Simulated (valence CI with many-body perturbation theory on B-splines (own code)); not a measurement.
The numbers below are computed, except where a source is named.
# Rf⁺: what the settings do

Level of theory: configuration interaction combined with many-body perturbation theory (CI+MBPT): three valence electrons over a frozen Dirac-Fock core [Rn] 5f14, a basis of 6 s, 6 p, 5 d, 5 f, 1 g functions for each j, with the one-electron correlation potential Σ1, the two-electron term Σ2, the three-electron term Σ3, Breit, model QED; selected CI, second order for the rest, scaled by the run's own slope (own B-spline code, finite nucleus).

With an open or low-lying d shell, typical errors are a few hundred cm⁻¹, and configurations can be misplaced against each other by 1,000 to 3,000.

The reference run has the lowest level 6d7s² ²D_3/2 and an ionisation energy of 14.4900 eV. Its largest variational space holds 5267 state functions.

Names give the largest LS component (configuration and term), which can be under half, so a name can repeat, a term be missing and a line seem to break the LS rules; names also repeat where a configuration has a term twice.

Changed runs:
A. scale of Σ1 1 → 0
B. highest l in the core sums 6 → 3
C. selection threshold (hartree) 2e-08 → 1e-06
D. start configuration 6d1 7s2 → 6s3 (bad on purpose)

Excitation energies of the reference run in cm⁻¹, and shifts in cm⁻¹:

| Level | Reference | A | B | C |
| --- | --- | --- | --- | --- |
| 6d7s² ²D_5/2 | 6591 | -1664 | -208 | +0.1 |
| 6d²7s ⁴F_3/2 | 13901 | +1858 | -2617 | +0.3 |
| 6d²7s ⁴F_5/2 | 15894 | +1294 | -2539 | +0.4 |
| 7s²7p ²P°_1/2 | 19094 | -4062 | +1936 | -0.1 |
| 6d²7s ⁴F_7/2 | 19405 | +189 | -2622 | +0.5 |
| 6d²7s ⁴P_1/2 | 22680 | +765 | -2544 | +0.2 |
| 6d²7s ⁴F_9/2 | 23015 | -759 | -2611 | +0.3 |
| 6d²7s ⁴P_5/2 | 24919 | +254 | -2492 | +0.1 |
| 6d²7s ⁴P_3/2 | 25460 | -34 | -2524 | +0.4 |
| 6d²7s ²F_5/2 | 27728 | -36 | -2644 | +0.2 |
| 6d²7s ²D_3/2 | 28171 | +42 | -3045 | -0.1 |
| 6d7s7p ⁴F°_3/2 | 28706 | -2332 | -310 | +0.4 |
| Ionisation energy (eV) | 14.4900 | -1.1094 | +0.2560 | -4.5e-05 |

Run D: It gave no result: a shell was given more electrons than it holds. The program said: "a valence shell holds more than 4l+2 electrons".

Run times: 4 of the runs behind this took 44 to 72 s of wall time each, on one thread of Arm Neoverse V2. The hosts were shared with other jobs.
